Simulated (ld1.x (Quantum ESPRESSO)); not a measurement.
## Ni (Z = 28): excitation energies, all-electron against PAW

```
Element                 : Ni (Z = 28)
Generator               : ld1.x (Quantum ESPRESSO) 7.5
Type                    : PAW
Functional              : PBE
Relativity              : scalar-relativistic
Frozen core             : [Ne]
Valence charge          : 18
Reference configuration : 3s2 3p6 3d8 4s1.75 4p0.25
Partial waves           : 3s (bound): rcut 1.40, rcutus 1.60 bohr; 4s (bound): rcut 1.40, rcutus 1.60 bohr; 3p (bound): rcut 1.25, rcutus 1.70 bohr; 4p (bound): rcut 1.25, rcutus 1.70 bohr; 3d (bound): rcut 1.35, rcutus 1.50 bohr; 3d channel at 2.45 Ry: rcut 1.35, rcutus 1.50 bohr
Local potential         : all-electron potential smoothed inside 1.45 bohr (lloc = -1)
Core correction         : Bessel-smoothed model core inside 1.40 bohr
Augmentation charge     : BESSEL, radius 1.10 bohr
```

Energies are relative to the spin-unpolarised reference configuration 3s2 3p6 3d8 4s1.75 4p0.25; without spin polarisation the order of configurations can differ from experiment. Not all tests gave a result: 1 of 7 tests not solved or not reliable. Left out of the table: 3s2 3p6 3d7 4s2 4p0 (solver errors, printed error -4102 eV).

Its overlap operator is not positive definite in a basis up to 400 Ry (lowest eigenvalue s -1.32), so the file is unfit for use: the generalised eigenproblem breaks down once the basis is large enough, and its test numbers describe a broken file.

```csv
valence configuration,charge,ΔE all-electron (eV),error AE − PS (meV)
3s2 3p6 3d8 4s2 4p0,0,-1.114,+1.8
3s2 3p6 3d8 4s1 4p0,+1,8.208,+6.4
3s2 3p6 3d8 4s0 4p0,+2,25.559,-3.9
3s2 3p6 3d8 4s0 4p2,0,8.388,+0.7
3s2 3p5 3d8 4s2 4p0,+1,78.410,+474
3s1 3p6 3d8 4s2 4p0,+1,118.282,+470
```

Levels in the configuration 3s1 3p6 3d8 4s2 4p0:

```tsv
level	all-electron (eV)	pseudo (eV)
3s	-128.427	-127.348
3p	-88.550	-87.462
3d	-25.002	-24.188
4s	-15.093	-15.057
```

The ghost test of this file was not conclusive.

Timing: the run behind this took 2.8 s of wall time on one thread (processor not recorded).
